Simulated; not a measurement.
Starting geometry of a relaxation: C2H5ClSi (intended: SMILES C=C([SiH3])Cl), positions of C1 and Cl4 exchanged; pre-relaxed with PBE0/def2-TZVP. The geometry shown is the pre-relaxed one.

```xyz
9

C      1.1894    -0.8430    -0.8658
C      0.0139    -0.5924    -0.7670
Si    -1.7617    -0.2077    -0.6098
Cl     2.1880     1.2097     1.9938
H      2.8609     1.8088     2.9020
H      2.2295    -1.0617    -0.9494
H     -2.5186    -1.4643    -0.3890
H     -1.9664     0.7060     0.5403
H     -2.2349     0.4447    -1.8551
```
Charge 0, spin multiplicity 1.

### Question
What does the optimisation end at, by frozen-core MP2/def2-TZVP, restricted?

### Answer
After 15 energy evaluations the energy has fallen by 0.51 kcal/mol and it ends as a complex of C2H4Si + ClH (closest contact C1···Cl4 3.6 Å), SMILES C#C[SiH3].Cl. The end point (Cs): not converged to a minimum (a soft mode at 27i cm⁻¹ is left).

Final geometry:
```xyz
9

C      1.2908    -0.9715    -1.0132
C      0.1369    -0.6320    -0.7947
Si    -1.5891    -0.1222    -0.4653
Cl     1.8131     1.1243     1.8104
H      2.1936     1.8311     2.8021
H      2.2986    -1.2649    -1.1999
H     -2.4047    -1.3214    -0.1915
H     -1.6172     0.7785     0.7022
H     -2.1220     0.5781    -1.6501
```

Another start of this set ends 50.3 kcal/mol lower at this level (C=[Si](C)Cl; Cs). Distances between the pieces and their soft modes are only loosely converged. Bonds are judged by distance (1.2 times the sum of covalent radii, 1.32 for bridging hydrogen, 1.5 where pieces are held stiffly; atoms across a flat four-ring of two O, N, S or halogen bridges, and doubly bridged s-block atoms, are not joined).
